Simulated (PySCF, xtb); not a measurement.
C2H7InO2, SMILES C[CH2][In]([OH])[OH]. The values are those of a single conformer.

Harmonic wavenumbers (cm⁻¹) from GFN2-xTB (xtb 6.7.1) at its own minimum, in rising order: 20, 62, 85, 126, 208, 229, 251, 330, 375, 424, 444, 607, 644, 674, 913, 969, 1068, 1150, 1202, 1396, 1430, 1478, 1479, 2978, 2982, 2992, 2996, 3003, 3626, 3680.

### Question
What does PBE-D3(BJ)/def2-SVP (PySCF) give at its own minimum? (An estimate is asked for; the answer gives what the named calculation found.)

### Answer
15, 60, 105, 133, 226, 230, 257, 323, 454, 559, 574, 624, 769, 813, 914, 938, 1030, 1139, 1199, 1346, 1390, 1421, 1426, 2958, 2999, 3034, 3047, 3065, 3702, 3710. Paired by order, the mean absolute difference is 42 cm⁻¹ and the zero-point energies are 54.1 and 55.0 kcal/mol.
